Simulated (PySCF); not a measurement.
NMR data simulated for an unnamed compound:

¹H NMR (400 MHz, computed): δ 6.95 (br, 2H), 1.23 (m, 2H), 1.11 (m, 1H), 1.04 (m, 2H).

¹³C{¹H} NMR (computed): δ 17.1 (CH), 13.4 (CH2).

- PBE0-D3(BJ)/def2-SVP geometry
- spin–spin couplings from B3LYP/pcJ-1 (spin–dipole term only in couplings to heteroatoms)
- σ from GIAO-PBE0/pcSseg-1
- run in PySCF 2.14.0 with density-fitted response routines
- no relativistic terms, single conformer, in vacuum, averaged over atoms made equivalent by symmetry, fast rotation or ring inversion

Referencing at the same level of theory: ¹H (σ = 31.27 ppm), ¹³C (σ = 184.41 ppm) vs TMS.

Q: Which of these does the molecule contain: a ketone, a CF3 group, a three-membered ring, a Si–CH3 group?

A: 
- A ketone: no.
- A CF3 group: no.
- A three-membered ring: yes.
- A Si–CH3 group: no.

The data belong to `C1C(B)C1`, C3H7B; they needn't prove each group on their own.

Carbon signals by region: 2 below 50 ppm.

Hydrogens on boron are broadened and split by ¹¹B (spin 3/2, 80 %) and 10B (spin 3). A carbon bonded to boron is broadened by the quadrupolar boron nucleus and is often missing from a measured spectrum. Splittings below 1 Hz are ignored in the labels, and close J values are merged. Couplings among chemically equivalent protons are left out too, so labels in AA′BB′ or AA′XX′ sets are apparent multiplicities. Unscaled 3J(H,H) at this level run about 10 % above measured values. Shifts are as computed. Against solution values, carbons near 30 ppm lie about +2 ppm off and those near 130 ppm about +5 ppm. Of 1211 compounds with measured shifts, 218 miss one by over three times the rms of a fit or turn the order of signals round; such compounds aren't used in these exercises. 3J across rotatable bonds or in flexible rings reflects this conformer alone.

Wall time of the runs with 11 atoms in the input: PBE0/pcSseg-1 NMR shielding, 5.3 s; B3LYP/pcJ-1 indirect spin-spin coupling, 9.1 s. They ran on one thread (processor not recorded). Each time covers all that its run computed.
